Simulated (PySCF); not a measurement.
## Trend along the sixth-period p block: MSn molecules

HF with double-zeta basis sets in PySCF, for the lowest determinant that a PBE0 search found; no spin–orbit coupling. De refers to high-spin ground-configuration atoms. A positive dipole means M(−)Sn(+).

```json
{"M": "Tl", "basis": "def2-SVP", "reference": "UHF", "state (unpaired electrons)": "quartet (σ ↑, π ↑↑)", "Re (Å)": "3.004", "ωe (cm⁻¹)": "112", "De (eV)": "1.17", "μ (D)": "-3.70"}
{"M": "Pb", "basis": "def2-SVP", "reference": "UHF", "state (unpaired electrons)": "triplet (π ↑↑)", "Re (Å)": "2.794", "ωe (cm⁻¹)": "185", "De (eV)": "0.64", "μ (D)": "-0.79"}
{"M": "At", "basis": "def2-SVP", "reference": "UHF", "state (unpaired electrons)": "doublet (π ↑)", "Re (Å)": "2.860", "ωe (cm⁻¹)": "164", "De (eV)": "1.57", "μ (D)": "2.95"}
```

The shortest bond is that of SnPb (2.794 Å), the longest that of TlSn (3.004 Å). SnAt is bound most strongly (1.57 eV) and SnPb least (0.64 eV).

The state changes along the series, so neighbouring rows are not always alike in their bonding.

These are scalar-relativistic numbers at best; spin–orbit coupling would shift them, the dissociation energy most. Hartree–Fock leaves out correlation, which carries a large part of most bond energies and some tenths to 1 eV of ionisation energies. States were picked by a PBE0 search and need not be the measured ground states.
